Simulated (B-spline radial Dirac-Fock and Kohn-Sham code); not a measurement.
# Dipole and non-dipole photoemission parameters of Rf³⁺ 5f7/2

System: the Rf³⁺ ion in the configuration 1s2 2s2 2p6 3s2 3p6 3d10 4s2 4p6 4d10 4f14 5s2 5p6 5d10 5f14 6s2 6p6 7s1 (predicted ground configuration); threshold 53.53 eV (orbital energy of the model). Model: Dirac-Hartree-Slater photoionisation with a Latter tail; cross sections with all multipoles, angular parameters from the dipole term and its interference with E2. Program: a radial atomic solver.

Input file task.json (cfg lists n, l and occupation; rrms is the nuclear radius in fm):

```json
{"items": [{
  "Z": 104,
  "q": 3,
  "cfg": [[1, 0, 2], [2, 0, 2], [2, 1, 6], [3, 0, 2], [3, 1, 6], [3, 2, 10], [4, 0, 2], [4, 1, 6], [4, 2, 10], [4, 3, 14], [5, 0, 2], [5, 1, 6], [5, 2, 10], [5, 3, 14], [6, 0, 2], [6, 1, 6], [7, 0, 1]],
  "A": 267,
  "rrms": 5.9532,
  "do": "xps",
  "hv": [53.4, 61.6, 82.5, 91.3, 93.2, 98.3, 155.0, 200, 245.0, 300, 400, 509.0, 577.0, 600, 715.0, 727.0, 1190.0, 1486.9, 2060.0, 2300.0, 2700.0, 3500.0, 4000, 4510.0, 4930.0, 5190.0, 5414.7, 6460.0, 6540.0, 15000]
}]}
```

Launch: `python xray2_run.py task.json out`

For linearly polarised light dσ/dΩ = σ/(4π) [1 + β P₂(cos θ) + (δ + γ cos²θ) sin θ cos φ], with θ from the polarisation vector and φ the angle between the beam and the projection of the electron momentum on the plane normal to the polarisation.

```
hν (eV)  σ (kb)       β       γ       δ
   82.5   12300   0.399  -0.003   0.006
   91.3       ?       ?       ?       ?
   93.2   14200   0.324  -0.005   0.006
   98.3   14600   0.314  -0.006   0.006
    155    6140   0.608  -0.026   0.001
    200    1270   1.121  -0.116  -0.003
    245     183   1.834  -0.535   0.044
    300    72.7  -0.891  -0.523   0.201
    400     232  -0.246   0.069   0.041
    509     297   0.219   0.072   0.009
    577     296   0.387   0.051   0.002
    600     292   0.433   0.044   0.001
    715     257   0.612   0.010  -0.002
    727     252   0.627   0.006  -0.002
   1190     119   0.954  -0.039   0.015
 1486.9    75.0   1.041  -0.011   0.029
   2060    34.2   1.114   0.100   0.054
   2300    25.6   1.125   0.157   0.063
   2700    16.5   1.131   0.256   0.079
   3500    7.71   1.117   0.454   0.108
   4000    5.11   1.100   0.570   0.125
   4510    3.49   1.080   0.683   0.143
   4930    2.61   1.064   0.771   0.157
   5190    2.20   1.053   0.823   0.166
 5414.7    1.91   1.044   0.867   0.173
   6460    1.04   1.003   1.057   0.209
   6540    1.00   0.999   1.071   0.211
  15000  0.0439   0.751   1.966   0.482
```

Q: Give the values at 91.3 eV.

A: σ = 14000 kb, β = 0.331, γ = -0.005, δ = 0.006.

Values without a named source are computed, but for edge energies of neutral atoms, which are taken from tables.
